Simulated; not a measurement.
All-electron atom: Lv in [Rn] 5f14 6d10 7s2 7p4 (a chosen configuration; the ground configuration is not known).

Calculated with a radial shooting solver on a logarithmic mesh with Libxc functionals: scalar-relativistic Kohn-Sham, LDA (Slater exchange, Perdew-Wang correlation), spin-unpolarised, spherical densities, point nucleus.

Energy parts (hartree):
total: -51881.0120
kinetic: 73304.3204
electron-nucleus: -142597.1240
Hartree: 18121.4452
exchange-correlation: -709.6536

Orbitals (lengths in bohr, moments of r in powers of bohr; <r^-3> diverges for s and p1/2):
orbital  occ.  eigenvalue (hartree)      <r^2>   <1/r>  <r^-3>
1s          2             -7881.885  0.0001204   215.6       -
2s          2             -1636.563   0.001748   50.49       -
2p          6             -1179.497   0.001945   32.95  138800
3s          2             -442.2741    0.01153   17.58       -
3p          6             -321.3598    0.01457   12.92   37140
3d         10             -256.5861    0.01255   11.53    3060
4s          2             -128.9233    0.05157   7.601       -
4p          6             -90.02362    0.06811   5.898   10950
4d         10             -65.44147    0.07363   5.252   854.9
4f         14             -43.30192    0.06590   4.879   200.7
5s          2             -34.99191     0.1960   3.604       -
5p          6             -21.92687     0.2725   2.846    3233
5d         10             -12.83612     0.3463   2.436   225.6
5f         14              -4.61658     0.4737   2.019   40.62
6s          2              -7.16155     0.7749   1.671       -
6p          6              -3.47137      1.231   1.265   716.8
6d         10              -0.97203      2.254  0.9221   33.60
7s          2              -0.81801      4.203  0.6681       -
7p          4              -0.19823      10.58  0.4145   65.82

The highest occupied level is 7p at -5.394 eV. Summed over all electrons, <r^2> = 96.75 bohr^2, which gives a Langevin (diamagnetic) susceptibility term of -76.6 x 10^-6 cm^3/mol. The density falls to 0.001 e/bohr^3 at r = 4.91 bohr.

Run time: the calculation behind this took 0.22 s (wall time) on one thread (processor not recorded).
